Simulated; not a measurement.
Reactions of C2H6BBr, SMILES `BC(C)Br`.

Computed with an electronic-structure code on PBE0-D4/def2-TZVP structures; ΔE is electronic, products minus reactants. CBS: MP2 limit from def2 TZ/QZ plus the TZ coupled-cluster correction, frozen cores. This one scheme is used for every species. Double bonds are as drawn, so ΔE can hold a change between cis and trans. DFT in def2-TZVPP. For Br, K outer-core shells are correlated without core-valence functions, which leaves a few kJ/mol of doubt a bond. Scalar relativity is left out up to krypton. Each species was taken in one conformer, which may not be the lowest. Close contacts that the SMILES don't draw, and that count in the energies: Br···B 2.28 Å in `BC(C)Br`; Br···B 2.32 Å in `BCBr`; Cl···B 2.13 Å in `BC(C)Cl`.

```
                                           reaction  PBE-D4 (eV)  B2PLYP (eV)  HF/CBS(def2) (eV)  PBE0-D4 (eV)
                                `BC(C)Br` → `BCCBr`         0.36         0.24               0.00          0.30
                   `BC(C)Br` + H–F → `BC(C)F` + HBr         0.68         0.55               0.17          0.65
         `BC(C)Br` + `[SH][K]` → `C[S][K]` + `BCBr`         0.54         0.53               0.52          0.55
      `BC(C)Br` + `C/C=C/O` → `B/C(O)=C/C` + `CCBr`        -0.13        -0.20              -0.34         -0.14
                   `BC(C)Br` + HBr → `BBr` + `CCBr`        -0.55        -0.71              -0.94         -0.60
                  `BC(C)Br` + HCl → `BC(C)Cl` + HBr         0.18         0.19               0.17          0.18
            `BC(C)Br` + `BNCC` → `BN(B)CC` + `CCBr`        -0.61        -0.80              -1.06         -0.69
      `BC(C)Br` + `C[SiH2]O` → `BO[SiH2]C` + `CCBr`        -1.08        -1.29              -1.59         -1.14
`BC(C)Br` + `C[SiH](O)Br` → `BO[SiH](C)Br` + `CCBr`        -1.02        -1.23              -1.52         -1.08
                  `BC(C)Br` + H–F → `CC(F)Br` + BH₃         1.14         0.99               0.62          1.13
```

**Question.** Give the CCSD(T)/CBS values in the same order. (An estimate is asked.)

**Answer.** Computed: 0.26, 0.70, 0.57, -0.15, -0.66, 0.23, -0.78, -1.20, -1.15, 1.15 eV.

Largest T1 diagnostic: 0.012, for `B/C(O)=C/C`.

Wall times of runs on species here (2 to 14 atoms): PBE-D4/def2-TZVPP single point (22 runs), 0.2 to 5.5 s each; PBE0-D4/def2-TZVPP single point (22 runs), 0.15 to 6 s each; PBE0-D4/def2-TZVP relaxation (22 runs), 0.65 to 96 s each; CCSD(T)/def2-TZVPP single point (22 runs), 0.25 s to 3 min each; PBE0-D4/def2-TZVP vibrational analysis (18 runs), 1.2 s to 4.3 min each. They ran on 2 to 4 threads of various AMD EPYC, Arm Neoverse and Intel Xeon processors (where recorded). Some hosts were shared, and the program was a development build.
